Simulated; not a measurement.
`C=[CH][AlH][Cl]` + `BN` → `B[NH][AlH][Cl]` + `C=C` at 600 K and 1 bar (ligand exchange at the Al–C bond).

Program: an electronic-structure code. Geometries: PBE0-D4/def2-TZVP. ΔE: electronic, gas phase. CBS: MP2 limit from def2 TZ/QZ plus the TZ coupled-cluster correction, frozen cores. This one scheme is used for every species. One conformer a species, not always the lowest. Close contacts that the SMILES don't draw, and that count in the energies: H···Al 1.99 Å in `B[NH][AlH][Cl]`.

```
          species  CCSD(T)/CBS energy (Eh)  H − E (kJ/mol)  S (J/(mol·K))
`C=[CH][AlH][Cl]`               -780.34819           181.9          394.7
             `BN`                -81.93499           155.9          270.2
 `B[NH][AlH][Cl]`               -783.82691           173.3          390.9
            `C=C`                -78.48111           161.6          257.2
```

H − E and S are ideal-gas, rigid-rotor, harmonic terms from PBE0-D4/def2-TZVP, for one conformer and one mirror image of each species. 1 Eh = 2625.50 kJ/mol, R = 8.31446 J/(mol·K).

By hand: ΔE, ΔH, ΔS and ΔG.

ΔE = (-783.82691) + (-78.48111) − (-780.34819) − (-81.93499) = -0.02484 Eh = -65.2 kJ/mol. Δ(H − E) = 173.3 + 161.6 − 181.9 − 155.9 = -2.9, so ΔH = -68.1 kJ/mol. ΔS = 390.9 + 257.2 − 394.7 − 270.2 = -16.8 J/(mol·K). ΔG = -68.1 − 600 × (-16.8)/1000 = -58.0 kJ/mol.

By hand: the equilibrium constant, and the temperature at which ΔG would vanish if ΔH and ΔS stayed fixed.

log₁₀ K = −ΔG/(RT ln 10) = 5.0. ΔG = 0 at ΔH/ΔS = 4054 K, far beyond where these terms or the molecules hold.

ΔH outweighs TΔS. A doubt of 5 kJ/mol in ΔE shifts log₁₀ K by 0.4 here. Other conformers and mirror images would add mixing entropy, several J/(mol·K) or more a flexible species. These are equilibria of isolated gas molecules and say nothing of rates. Largest T1 diagnostic: 0.012 (customary marks: 0.02 for closed shells, 0.045 for open ones).

Wall times of runs on species here (6 to 8 atoms): PBE0-D4/def2-TZVP relaxation (4 runs), 2.9 to 25 s each; PBE0-D4/def2-TZVP vibrational analysis (4 runs), 9 s to 2.1 min each. They ran on 2 threads of AMD EPYC 7R13 or Intel Xeon 6975P-C (where recorded). Some hosts were shared, and the program was a development build.
